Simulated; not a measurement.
All-electron atom: Pa3+ in [Rn] 5f2.

Calculated with a radial shooting solver on a logarithmic mesh with Libxc functionals: scalar-relativistic Kohn-Sham, r2SCAN, spin-polarised, spherical densities, finite nucleus; open shells are filled with parallel spins first (spin-orbit coupling, left out, can overturn this in heavy ions); meta-GGA in the generalised Kohn-Sham scheme; Fermi nuclear charge, rms radius 5.6995 fm.

Energy parts (eV):
| part | energy |
|---|---|
| total | -739946.21 |
| kinetic | 865341.13 |
| electron-nucleus | -1866777.99 |
| Hartree | 274073.98 |
| exchange-correlation | -12583.33 |

Orbitals (lengths in bohr, moments of r in powers of bohr; r(90%) holds 90 % of the orbital's charge):
orbital  occ.  eigenvalue (eV)  r(90%)
1s up       1        -113039.6  0.0257
1s down     1        -113039.6  0.0257
2s up       1        -21102.08  0.0910
2s down     1        -21102.08  0.0910
2p up       3        -17607.52  0.0885
2p down     3        -17607.52  0.0885
3s up       1        -5338.622   0.221
3s down     1        -5338.393   0.221
3p up       3        -4362.069   0.231
3p down     3        -4361.833   0.231
3d up       5        -3496.082   0.217
3d down     5        -3495.906   0.217
4s up       1        -1375.190   0.466
4s down     1        -1375.074   0.466
4p up       3        -1054.820   0.506
4p down     3        -1054.740   0.506
4d up       5        -725.0350   0.538
4d down     5        -724.9403   0.538
4f up       7        -374.2974   0.562
4f down     7        -374.1020   0.562
5s up       1        -321.2127   0.966
5s down     1        -320.5270   0.965
5p up       3        -223.3084    1.09
5p down     3        -222.3033    1.09
5d up       5        -117.6328    1.32
5d down     5        -116.2649    1.32
5f up       2         -24.3799    2.36
5f down     0         -22.7784    2.38
6s up       1         -69.4001    2.14
6s down     1         -68.0165    2.16
6p up       3         -45.3021    2.59
6p down     3         -44.2363    2.61

The highest occupied level is 5f up at -24.380 eV. Summed over all electrons, <r^2> = 52.24 bohr^2, which gives a Langevin (diamagnetic) susceptibility term of -41.4 x 10^-6 cm^3/mol. The density falls to 0.001 e/bohr^3 at r = 3.62 bohr. For comparison, the ionisation energy in NIST's Atomic Spectra Database is 30.9 eV (semi-empirical). In exact Kohn-Sham theory the highest level is minus the ionisation energy, but local and semilocal functionals leave it too shallow, through self-interaction and a potential that decays too fast; potentials with the right tail come closer.

Run time: the calculation behind this took 0.37 s on one thread (processor not recorded).
